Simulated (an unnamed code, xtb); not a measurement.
One start, two levels: CH6Si3, drawn as C1[Si][SiH2][SiH2]1.

```xyz
10

Si    -0.2218     0.7027    -1.4088
Si     1.7673     0.0437    -0.6816
C      0.9543    -0.5762     0.8976
Si    -0.8379    -0.1283     0.5502
H     -0.7096    -0.0928    -2.5451
H     -0.3528     2.1656    -1.4749
H      1.0772    -1.6734     1.0050
H      1.3369    -0.0297     1.7839
H     -1.3303     0.9111     1.4660
H     -1.6834    -1.3226     0.4076
```
Charge 0, spin multiplicity 1.

With GFN2-xTB as run in xtb 6.7.1 the first stationary point (first-order saddle, 68i cm⁻¹; Cs, probably held by the symmetry of the start) lies 13.2 kcal/mol below the start; after following the imaginary mode down by a further 0.10 kcal/mol, the intended bonds are there; point group C1.

Problem. What does PBE0/def2-TZVP, restricted in the unnamed code give from the same start?

Solution. The same connectivity: the first stationary point (saddle of order 2, 167i, 51i cm⁻¹; Cs, probably held by the symmetry of the start) lies 13.6 kcal/mol below the start; after following the imaginary mode down by a further 5.17 kcal/mol, the intended bonds are there; point group C1.
Bonds (Å): Si1–Si2 2.412, Si1–Si4 2.328, Si1–H5 1.494, Si1–H6 1.486, Si2–C3 1.910, C3–Si4 1.897, C3–H7 1.101, C3–H8 1.090, Si4–H9 1.491, Si4–H10 1.490; angles (°): Si2–Si1–Si4 73.6, Si2–Si1–H5 110.2, Si2–Si1–H6 125.9, Si4–Si1–H5 106.4, Si4–Si1–H6 125.4, H5–Si1–H6 110.2, Si1–Si2–C3 81.6, Si2–C3–Si4 96.5, Si2–C3–H7 109.4, Si2–C3–H8 116.6, Si4–C3–H7 102.5, Si4–C3–H8 121.3, H7–C3–H8 109.1, Si1–Si4–C3 84.1 (the first ones only).  Bonds are judged by distance (1.2 times the sum of covalent radii, 1.32 for bridging hydrogen, 1.5 where pieces are held stiffly; atoms across a flat four-ring of two O, N, S or halogen bridges, and doubly bridged s-block atoms, are not joined).
